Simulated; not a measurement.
# Match the barriers

Saddle point of CH3F3OSi, singlet (CH₃F₃OSi ([CH3][O][Si]([F])([F])[F]) → SiHF₃ ([F][SiH]([F])[F]) + CH₂O ([CH2][O]); bonds formed: Si1–H4; bonds broken: Si1–O2, C3–H4), PBE0-D4/def2-TZVP structure:

```csv
atom,x (Å),y (Å),z (Å)
Si1,-0.9257,0.2723,-0.0238
O2,0.2853,-1.3305,-0.1919
C3,1.2195,-0.5112,0.0074
H4,0.4699,0.9114,0.2381
F5,-1.6197,-0.5172,1.1475
F6,-1.3379,-0.0065,-1.5175
F7,-1.6044,1.7078,0.1806
H8,1.7127,-0.4351,0.9906
H9,1.8002,-0.0910,-0.8309
```

Program: an electronic-structure code. Basis: def2-TZVPP, with def2-QZVPP for the basis limit. Cores are frozen in the correlated methods. Extrapolation: Hartree–Fock as exp(−7.88 √X), correlation as X^−2.97. Four methods, as single points on the PBE0-D4 structures, gave these electronic barriers from the start structure: 3.317, 3.570, 3.821, 4.111 eV.

(1) The methods were, in alphabetical order, HF, MP2, PBE0-D4, SPW92. Which gave which? (A judgement: the text doesn't fix the answer.)

The T1 diagnostic stays at or below 0.016.

Answers

(1) By the calculation: SPW92 3.317; PBE0-D4 3.570; MP2 3.821; HF 4.111 eV. For comparison, CCSD(T) at an estimated basis limit (MP2 extrapolated from triple and quadruple zeta, plus CCSD(T) − MP2 in triple zeta) gives 3.757 eV.

Labels in which every atom is bracketed show which atoms are joined, not bond orders.

For scale, one of the runs: CCSD(T)/def2-TZVPP, 239 basis functions, launched by `dft run in.yaml --threads 8 --pin off --events-out ev --progress --plain --max-ram 19148MiB`. The run took 89 s on 8 CPU threads of an Intel Xeon Platinum 8488C (shared host), with 5.1 GiB of host memory at its peak.
